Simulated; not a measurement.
Excited configurations of Bh VIII: one electron is placed in a higher orbital outside [Rn] 5f13. The ground configuration is [Rn] 5f14. Calculated with a radial shooting solver on a logarithmic mesh with Libxc functionals: scalar-relativistic Kohn-Sham, PBE, spin-polarised, spherical densities, finite nucleus; open shells are filled with parallel spins first (spin-orbit coupling, left out, can overturn this in heavy ions); Fermi nuclear charge, rms radius 5.97 fm (estimated from 0.836 A^(1/3) + 0.57 fm). Excitation = E - E(ground); binding = E(ion) - E, where the ion is the core of charge +8; n* = 8/sqrt(2 binding) in atomic units. These energies are relativistic, and a one-electron ion of charge +8 with no core already has n* below n in this formula (scalar-relativistic equation, point nucleus: 6d 6.000, 6f 6.000, 7s 6.998, 7p 6.999, 7d 7.000, 7f 7.000).

outer orbital	excitation (eV)	binding (eV)	n*	eigenvalue (eV)	<r> (bohr)
6d	44.030	90.086	3.109	-83.391	1.610
6f	80.621	53.495	4.035	-49.038	2.372
7s	51.763	82.353	3.252	-77.360	2.081
7p	68.687	65.429	3.648	-61.440	2.489
7d	84.881	49.235	4.205	-46.367	3.095
7f	99.653	34.463	5.027	-32.291	4.122

The Delta-SCF ionisation energy is 134.12 eV (NIST Atomic Spectra Database: 134 eV, theoretical). Self-interaction in the functional shifts the binding energies and quantum defects, so they are the method's values and not measured ones. Open shells are spherical and high-spin; term and fine-structure splittings are not resolved. Spin-orbit splitting is averaged out at the scalar-relativistic level.

Run times: 8 timed runs behind this took 0.35 to 0.42 s of wall time each (median 0.38 s), on one thread (processor not recorded).
